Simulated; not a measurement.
Gas-phase electronic energies from the program, PBE0-D4/def2-TZVP geometries. CCSD(T)/CBS adds triple-zeta CCSD(T) − MP2 to the extrapolated MP2 energy (def2 sets, frozen cores). Functionals use def2-TZVPP. B3LYP here is the variant with VWN-RPA as its local correlation; programs differ in this. HSE06 is defined as in plane-wave codes. Each species was taken in one conformer, which may not be the lowest.

`CC[O][AlH2]` + `CCBCC` → `CC[BH][AlH2]` + diethyl ether  (formal exchange of groups at the Al–O bond)

```tsv
level	ΔE (kJ/mol)
HSE06-D4	231.2
revPBE	227.2
B3LYP	243.3
CCSD/CBS(def2)	244.5
```

Q: What does CCSD(T)/CBS give? (Estimate.)

A: Computed: +243.2 kJ/mol. The listed levels differ from it by -12.0, -16.0, 0.1, 1.3 kJ/mol.

Largest T1 diagnostic among the species: 0.012.

From BLYP to BHLYP (50 % exact exchange), in def2-TZVPP and without D4, ΔE moves by +7.3 kJ/mol. At CCSD(T), def2-SVP lies −10.3 kJ/mol from the extrapolated value and def2-TZVPP −2.7 kJ/mol.

CCSD(T)/CBS has its own doubt, a few kJ/mol and more with outer-core shells, so smaller differences from it don't rank the levels.

Wall-clock times of runs on species here (11 to 16 atoms): PBE0-D4/def2-TZVPP single point (4 runs), 1.8 to 14 s each; CCSD(T)/def2-TZVPP single point (4 runs), 2.6 to 20 min each. They ran on 2 to 4 threads of various AMD EPYC, Arm Neoverse and Intel Xeon processors (where recorded). Some hosts were shared, and the program was a development build.
